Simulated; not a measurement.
Reactions of CH₈GeO₂Si (`CO[SiH2][O][GeH3]`).

Calculated with an electronic-structure code (gas phase, PBE0-D4/def2-TZVP geometries, no zero-point term in ΔE). CBS: MP2 limit from def2 TZ/QZ plus the TZ coupled-cluster correction, frozen cores. This one scheme is used for every species. Functionals use def2-TZVPP. B3LYP here is the variant with VWN-RPA as its local correlation; programs differ in this. Elements past krypton have def2 core potentials. For Ge, W outer-core shells are correlated without core-valence functions, which leaves a few kJ/mol of doubt a bond. Scalar relativity is left out up to krypton. Each species was taken in one conformer, which may not be the lowest.

| reaction | B3LYP-D4 (eV) | PBE-D4 (eV) | ωB97M-V (eV) | CCSD/CBS(def2) (eV) |
| --- | --- | --- | --- | --- |
| `CO[SiH2][O][GeH3]` + `[CH3][GeH]([F])[SiH3]` → `[CH3][GeH]([F])[GeH3]` + `CO[SiH2]O[SiH3]` | -0.90 | -0.81 | -0.90 | -0.92 |
| `CO[SiH2][O][GeH3]` + CH₃NH₂ → `CN[SiH2]OC` + `[OH][GeH3]` | 0.59 | 0.49 | 0.57 | 0.62 |
| `CO[SiH2][O][GeH3]` + `[CH3][W](=[O])(=[O])[F]` → `C[SiH2][O][GeH3]` + `C[O][W](=[O])(=[O])[F]` | -0.16 | -0.23 | -0.11 | -0.04 |
| `CO[SiH2][O][GeH3]` → `O[SiH](O)[CH2][GeH3]` | -0.56 | -0.74 | -0.69 | -0.69 |
| `CO[SiH2][O][GeH3]` + H–F → `F[SiH2][O][GeH3]` + CH₃OH | -0.48 | -0.47 | -0.49 | -0.48 |
| `CO[SiH2][O][GeH3]` + `S[SiH2]Cl` → `CO[SiH2]S[SiH2]Cl` + `[OH][GeH3]` | 0.54 | 0.37 | 0.53 | 0.59 |
| `CO[SiH2][O][GeH3]` + `O[Si]F` → `CO[Si]F` + `O[SiH2][O][GeH3]` | -0.07 | -0.08 | -0.05 | -0.05 |
| `CO[SiH2][O][GeH3]` + `O[SiH](O)N[SiH2]Cl` → `CO[SiH2]N[SiH2]Cl` + `O[SiH](O)[O][GeH3]` | -0.07 | -0.08 | -0.07 | -0.08 |
| `CO[SiH2][O][GeH3]` + `C[O][Al]([OH])[F]` → `C[O][Al]([F])[O]C` + `O[SiH2][O][GeH3]` | 0.07 | 0.07 | 0.08 | 0.08 |
| `CO[SiH2][O][GeH3]` + NH₃ → `N[SiH2][O][GeH3]` + CH₃OH | 0.50 | 0.43 | 0.48 | 0.49 |

(1) Give the CCSD(T)/CBS values in the same order. (Best estimate.)

Largest T1 diagnostic: 0.023, for `[CH3][W](=[O])(=[O])[F]`.

## Answers

(1) The calculation gave: -0.90, 0.60, -0.07, -0.73, -0.45, 0.54, -0.06, -0.08, 0.09, 0.49 eV.

Wall times of runs on species here (2 to 14 atoms): PBE0-D4/def2-TZVPP single point (26 runs), 0.15 to 6 s each on 2 to 4 threads, plus one NVIDIA H100 GPU for 6 of the runs; B3LYP-D4/def2-TZVPP single point (26 runs), 0.25 to 9 s each on 2 to 4 threads, plus one NVIDIA H100 GPU for 6 of the runs; CCSD(T)/def2-TZVPP single point (26 runs), 0.25 s to 7.4 min each on 2 to 4 threads, plus one NVIDIA H100 GPU for 9 of the runs; PBE0-D4/def2-TZVP vibrational analysis (17 runs), 1.2 s to 4 min each on 2 to 4 threads. They ran on various AMD EPYC, Arm Neoverse and Intel Xeon processors (where recorded). Some hosts and some GPUs were shared with other jobs. The program was a development build.
